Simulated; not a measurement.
Am V, 91 electrons, occupied as [Xe] 4f14 5d10 5f5 6s1.75 6p6 7p0.25 (fractional occupations, a model configuration). Calculated with a radial shooting solver on a logarithmic mesh with Libxc functionals: scalar-relativistic Kohn-Sham, r2SCAN, spin-polarised, spherical densities, finite nucleus; open shells are filled with parallel spins first (spin-orbit coupling, left out, can overturn this in heavy ions); meta-GGA in the generalised Kohn-Sham scheme; Fermi nuclear charge, rms radius 5.9048 fm.

Radial electron density D(r) = 4 pi r^2 rho(r):

r (bohr)  D(r) (e/bohr)  spin D(r)
0.002559          75.16    0.00375
0.003523          98.90    0.00457
0.004814          120.9    0.00491
0.006576          135.8    0.00434
0.009056          137.7    0.00261
0.01237           128.0   0.000686
0.01704           121.5   0.000955
0.02328           138.7    0.00523
0.03205           175.6    0.00899
0.04379           186.9    0.00226
0.05983           158.4  0.0000146
0.08239           155.8     0.0791
0.1126            182.8      0.339
0.155             142.1      0.863
0.2118            115.0       1.34
0.2916            132.5      0.843
0.3984            79.95    0.00361
0.5443            45.46       1.20
0.7495            37.92       4.18
1.024             21.01       5.25
1.41              11.93       3.29
1.926             5.102      0.959
2.653            0.9300      0.175
3.624            0.1495      0.109
4.951           0.03524     0.0348
6.819          0.002157    0.00216

D(r) has 4 maxima, at r = 0.00803, 0.0404, 0.113, 0.278 bohr, and minima at 0.0164, 0.0713, 0.199 bohr, inside which lie 1.83, 10.80, 30.12 electrons.

The run behind this took 0.44 s of wall time on one thread (processor not recorded).
